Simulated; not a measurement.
`CCB(O)S` + silanol → `CCB(S)O[SiH3]` + H₂O  (ligand exchange at a B–O bond)

Program: an electronic-structure code. Geometries: PBE0-D4/def2-TZVP. ΔE: electronic, gas phase. CCSD(T)/CBS is the MP2 limit (def2-TZVPP, def2-QZVPP) plus CCSD(T) − MP2 in def2-TZVPP, frozen cores. This one scheme is used for every species. Functionals use def2-TZVPP. One conformer a species, not always the lowest.

```csv
level,ΔE (kcal/mol)
ωB97M-V,0.2
MP2/def2-QZVPP,-1.1
```

Question: What does CCSD(T)/CBS give? (Estimate.)

Answer: The calculation gave: -1.1 kcal/mol. The listed levels differ from it by 1.3, 0.0 kcal/mol.

Largest T1 diagnostic among the species: 0.012.

The D4 term adds −2.3 kcal/mol with B3LYP and −1.4 kcal/mol with PBE0; it sums over pairs of atoms, weighted by their polarisabilities, and B3LYP, whose exchange is more repulsive, gets the larger term. In def2-TZVPP, CCSD(T) changes the Hartree–Fock value by −1.0 kcal/mol (the triples alone add −0.2 kcal/mol) and MP2 changes it by −1.1 kcal/mol.

B3LYP here is the variant with VWN-RPA as its local correlation; programs differ in this.

CCSD(T)/CBS has its own doubt, a few kJ/mol and more with outer-core shells, so smaller differences from it don't rank the levels.

Wall-clock times of runs on species here (3 to 12 atoms): CCSD(T)/def2-QZVPP single point, 1.4 s on 2 threads; PBE0-D4/def2-TZVP vibrational analysis (3 runs), 0.8 s to 3 min each on 2 to 4 threads. The processor was Arm Neoverse V1 (where recorded). Some hosts were shared, so the times are rough. The program was a development build.
